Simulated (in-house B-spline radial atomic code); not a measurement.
The outermost shell (largest non-relativistic mean radius) with and without relativity; Dirac values are averaged over j. Computed with an all-electron radial atomic-structure program (B-spline basis): non-relativistic Hartree-Fock and Dirac-Hartree-Fock, averages of the configuration (point nuclei without relativity, finite nuclei with it).

For ions that NIST doesn't list, the configuration is carried over from the isoelectronic series.

```
 ion       configuration  outermost shell  radius non-relativistic (bohr)  radius Dirac (bohr)  radius change (%)  level non-relativistic (eV)  level Dirac (eV)  spin-orbit splitting (eV)
 N3+            [He] 2s2               2s                           1.112               1.1112          -0.071456                      -75.287           -75.335                          -
Ni3+            [Ar] 3d7                ?                               ?                    ?                  ?                            ?                 ?                          ?
Kr3+   [Ar] 3d10 4s2 4p3               4p                          1.6839               1.6755           -0.49985                      -49.211           -49.344                    0.88747
Au3+       [Xe] 4f14 5d8                ?                               ?                    ?                  ?                            ?                 ?                          ?
Es3+           [Rn] 5f10               6p                          1.6844               1.5626            -7.2324                      -54.608           -60.264                     16.274
Db3+       [Rn] 5f14 6d2               6d                          2.0028               2.0719             3.4544                      -33.825           -31.835                     1.1928
Bh3+       [Rn] 5f14 6d4               6d                          1.8446               1.8998             2.9959                      -37.711           -35.572                     1.7705
Fl3+  [Rn] 5f14 6d10 7s1               7s                          2.6534               2.0443            -22.954                      -32.616           -45.114                          -
```

Task: Fill in the row of Ni3+.

Result: outermost shell: 3d; radius non-relativistic (bohr): 0.88164; radius Dirac (bohr): 0.88508; radius change (%): 0.39017; level non-relativistic (eV): -58.580; level Dirac (eV): -58.196; spin-orbit splitting (eV): 0.28375.

Task: Fill in the row of Au3+.

Result: outermost shell: 5d; radius non-relativistic (bohr): 1.4056; radius Dirac (bohr): 1.4241; radius change (%): 1.3114; level non-relativistic (eV): -48.769; level Dirac (eV): -47.313; spin-orbit splitting (eV): 1.8923.

Timing: 16 timed runs behind this took 0.02 to 2.2 s of wall time each (median 0.26 s), on one thread (processor not recorded).
